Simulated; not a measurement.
One composition, many first guesses: AlBCl4. Multiplicity 1 throughout.

The numbers are results of PBE0-D3(BJ)/def2-TZVP, restricted, not measurements.

```csv
,start,first stationary point,final structure,point group,ΔE (kcal/mol)
A,two monomers face to face,very flat minimum,"three-dimensional, 5 bonds (1 Al with 3 neighbours, 1 B with 3 neighbours, 4 Cl with 1 neighbour) Cl[B](Cl)[Al]([Cl])[Cl]",C2v,0.0
B,"direct bond, ends staggered",very flat minimum,"network as at the start; three-dimensional, 5 bonds (1 Al with 3 neighbours, 1 B with 3 neighbours, 4 Cl with 1 neighbour) Cl[B](Cl)[Al]([Cl])[Cl]",C2v,0.0
C,"two intended bridges, folded",very flat minimum,"three-dimensional, 5 bonds (1 Al with 3 neighbours, 1 B with 3 neighbours, 4 Cl with 1 neighbour) Cl[B](Cl)[Al]([Cl])[Cl]",C2v,0.0
D,trans-bent,"same planar structure as E, kept from twisting by symmetry","network as at the start; planar, 5 bonds (1 Al with 3 neighbours, 1 B with 3 neighbours, 4 Cl with 1 neighbour) Cl[B](Cl)[Al]([Cl])[Cl]",C2v,0.2
E,"direct bond, ends eclipsed","held planar by symmetry, one very small imaginary frequency (4i cm-1)","network as at the start; planar, 5 bonds (1 Al with 3 neighbours, 1 B with 3 neighbours, 4 Cl with 1 neighbour) Cl[B](Cl)[Al]([Cl])[Cl]",C2v,0.2
F,"three ligands on one centre, atom Al1",very flat minimum,"three-dimensional, 5 bonds (1 Al with 3 neighbours, 1 B with 3 neighbours, 4 Cl with 1 neighbour) Cl[B](Cl)[Al]([Cl])[Cl]",C2v,0.0
```

ΔE is the electronic energy of the final structure above the lowest one found. Rotation about the Al–B bond is almost free: A, B, C and F end staggered, while the planar form of D and E appears to be the top of this very low barrier rather than a second minimum. Bonds are judged by distance (1.2 times the sum of covalent radii, 1.32 for bridging hydrogen, 1.5 where pieces are held stiffly; atoms across a flat four-ring of two O, N, S or halogen bridges, and doubly bridged s-block atoms, are not joined). An optimiser finds the nearest stationary point, so a lower structure may exist.
